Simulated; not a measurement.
Reaction (ligand exchange at the Al–C bond): `[CH3][Al]([CH3])[OH]` + NH₃ → `[CH3][Al]([NH2])[OH]` + CH₄

Isolated molecules relaxed with PBE0-D4/def2-TZVP; ΔE leaves out vibrations. CCSD(T)/CBS adds triple-zeta CCSD(T) − MP2 to the extrapolated MP2 energy (def2 sets, frozen cores). This one scheme is used for every species. DFT in def2-TZVPP. HSE06 is defined as in plane-wave codes. One conformer a species, not always the lowest.

```
             level  ΔE (kJ/mol)  difference from CCSD(T)/CBS
            PBE-D4        -89.3                          7.8
            B97M-V        -96.6                          0.5
          HSE06-D4        -91.5                          5.6
          BHLYP-D4       -102.4                         -5.3
            B2PLYP       -100.0                         -2.9
          PBE-QIDH        -95.9                          1.2
               PBE        -89.3                          7.8
            r2SCAN        -97.6                         -0.5
           r2SCAN0        -98.0                         -0.9
             HSE06        -91.6                          5.5
       HF/def2-SVP       -106.5                         -9.4
      MP2/def2-SVP       -102.8                         -5.7
     CCSD/def2-SVP       -101.5                         -4.4
   CCSD/def2-TZVPP        -98.4                         -1.3
CCSD(T)/def2-TZVPP        -96.9                          0.2
    CCSD/CBS(def2)        -98.5                         -1.4
       CCSD(T)/CBS        -97.1                            0
```

(1) What do rigid-rotor, harmonic-oscillator terms from PBE0-D4/def2-TZVP frequencies (298.15 K, 1 bar) make of the CCSD(T)/CBS value? (Best estimate.)

Largest T1 diagnostic among the species: 0.011.

Answers

(1) The program gave: ΔZPE = +1.5 kJ/mol, ΔH = -96.6 kJ/mol, ΔS = -25 J/(mol·K), ΔG = -89.1 kJ/mol. Modes under 50 cm⁻¹ make the entropy rough.

In def2-TZVPP, CCSD(T) changes the Hartree–Fock value by +9.6 kJ/mol (the triples alone add +1.4 kJ/mol) and MP2 changes it by +7.2 kJ/mol. Leaving LDA and LC-ωPBE aside and taking each functional with its dispersion term where it has one, the values spread over 13.1 kJ/mol, from BHLYP-D4 to PBE-D4.

CCSD(T)/CBS has its own doubt, a few kJ/mol and more with outer-core shells, so smaller differences from it don't rank the levels.

Wall times of runs on species here (4 to 11 atoms): LC-wPBE/def2-TZVPP single point, 0.75 s; BHLYP-D4/def2-TZVPP single point (4 runs), 0.25 to 6.5 s each; CCSD(T)/def2-SVP single point (4 runs), 0.2 to 7.5 s each; B97M-V/def2-TZVPP single point (4 runs), 1 to 21 s each; PBE0-D4/def2-TZVP relaxation (4 runs), 0.85 s to 1.9 min each; PBE0-D4/def2-TZVP vibrational analysis (4 runs), 1.7 s to 4.7 min each. They ran on 2 threads of AMD EPYC 7R13 (where recorded). Some hosts were shared, and the program was a development build.
